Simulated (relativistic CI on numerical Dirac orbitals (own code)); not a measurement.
## Line list: Electric-dipole lines, Fr9+

Computed by Dirac-Coulomb-Breit CI, separate exchange-only KLI orbitals for each configuration, QED by a radiative potential, unscaled Slater integrals (own radial code, finite nucleus).

CI space (outside the closed core [Kr] 4d10 4f14 5s2): 5p6.5d10, 5p6.5d9.6s, 5p6.5d9.5f, 5p6.5d9.6p, 5p6.5d9.5g, 5p6.5d9.6d, 5p5.5d10.5f, 5p6.5d9.7s, 5p6.5d9.7p, 5p6.5d9.6f. Double excitations out of closed p, d and f shells are left out; levels of such configurations are missing from the list, as are those of other unlisted configurations, and high levels can miss mixing partners.

| λ vac (Å) | Lower | Upper | A (s⁻¹) | log gf | S velocity/length |
| --- | --- | --- | --- | --- | --- |
| 97.169 | 5p6.5d10 1S_0 [1] | 5p6.5d9.6f 1P°_1 [103] | 9.67e+11 | 0.61 | 0.53 |
| 126.96 | 5p6.5d10 1S_0 [1] | 5p6.5d9.5f 1P°_1 [52] | 1.66e+12 | 1.08 | 0.61 |
| 136.94 | 5p6.5d9.5f 3H°_5 [22] | 5p5.5d10.5f 3G_4 [115] | 3.10e+11 | 0.90 | 0.78 |
| 137.02 | 5p6.5d9.5f 3H°_6 [21] | 5p5.5d10.5f 3G_5 [114] | 3.03e+11 | 0.97 | 0.78 |
| 271.80 | 5p6.5d9.5f 3H°_4 [31] | 5p6.5d9.5g 3I_5 [105] | 6.93e+10 | 0.93 | 0.95 |
| 272.55 | 5p6.5d9.5f 3H°_6 [21] | 5p6.5d9.5g 3I_7 [86] | 7.36e+10 | 1.09 | 0.94 |
| 273.24 | 5p6.5d9.5f 3H°_5 [22] | 5p6.5d9.5g 1I_6 [88] | 6.92e+10 | 1.00 | 0.95 |
| 276.91 | 5p6.5d9.5f 1H°_5 [32] | 5p6.5d9.5g 3I_6 [106] | 7.09e+10 | 1.03 | 0.95 |
| 282.10 | 5p6.5d9.5f 3G°_5 [27] | 5p6.5d9.5g 3H_6 [92] | 6.20e+10 | 0.98 | 0.95 |
| 381.93 | 5p6.5d9.6p 3F°_2 [8] | 5p6.5d9.6d 3G_3 [48] | 3.18e+10 | 0.69 | 0.97 |
| 386.34 | 5p6.5d9.6p 3F°_3 [7] | 5p6.5d9.6d 3G_4 [38] | 3.25e+10 | 0.82 | 0.98 |
| 453.12 | 5p6.5d9.6d 3G_4 [38] | 5p6.5d9.6f 3H°_5 [74] | 3.06e+10 | 1.02 | 0.94 |
| 466.92 | 5p6.5d9.6s 3D_3 [2] | 5p6.5d9.6p 3D°_3 [13] | 9.41e+09 | 0.33 | 0.94 |
| 470.36 | 5p6.5d9.6d 3G_5 [42] | 5p6.5d9.6f 3H°_6 [76] | 3.08e+10 | 1.12 | 0.92 |
| 488.08 | 5p6.5d9.6p 3F°_4 [10] | 5p6.5d9.6d 3G_5 [42] | 2.31e+10 | 0.96 | 0.97 |
| 490.22 | 5p6.5d9.6p 3F°_3 [15] | 5p6.5d9.6d 3G_4 [51] | 2.27e+10 | 0.87 | 0.97 |
| 491.29 | 5p6.5d9.6s 3D_3 [2] | 5p6.5d9.6p 3F°_4 [10] | 1.41e+10 | 0.66 | 0.98 |
| 492.84 | 5p6.5d9.6s 3D_2 [3] | 5p6.5d9.6p 1D°_2 [11] | 1.14e+10 | 0.32 | 0.98 |
| 494.85 | 5p6.5d9.6p 3D°_3 [13] | 5p6.5d9.6d 3F_4 [45] | 1.60e+10 | 0.72 | 0.97 |
| 495.41 | 5p6.5d9.6s 1D_2 [5] | 5p6.5d9.6p 3F°_3 [15] | 1.35e+10 | 0.54 | 0.99 |

Terms are leading LS components. Brackets give the number of a level in order of energy, since labels repeat. The list gives strong lines, with weight on those to low levels, among the lowest 119 of 123 levels, so that lines to higher ones, which can be the strongest, are missing. Levels whose partners in the same complex of configurations lie outside the list can be far off, and so can their lines. Rates are taken at the computed energies, electric ones in the length gauge. A velocity-to-length ratio far from 1 marks an uncertain rate.

At this charge transitions that keep the count of f electrons are usually good to a few per cent. Levels and lines within the n = 5 or 6 shells can be off by up to 10 % or somewhat more, and those that change n by about 2 %, since core polarisation is missing. Levels that differ in their count of f electrons can be misplaced by several ten thousand cm⁻¹, since the correlation energy of f electrons is missing or only estimated; rates across such gaps can be off by orders of magnitude.

Task: From the table, what is the radiative lifetime of 5p6.5d9.6f 1P°_1?

Result: The listed rates from this level add up to about 9.67e+11 s⁻¹, 97 % of its decay; with all channels τ = 1.01e-12 s.

LS names give the leading component of a level, which can be under half, so a name can repeat, a term be missing and a line seem to break the LS rules.

Time and hardware: the calculation behind this needed 1.3 s on one thread of Arm Neoverse V1. The host was shared with other jobs, which can slow a run.
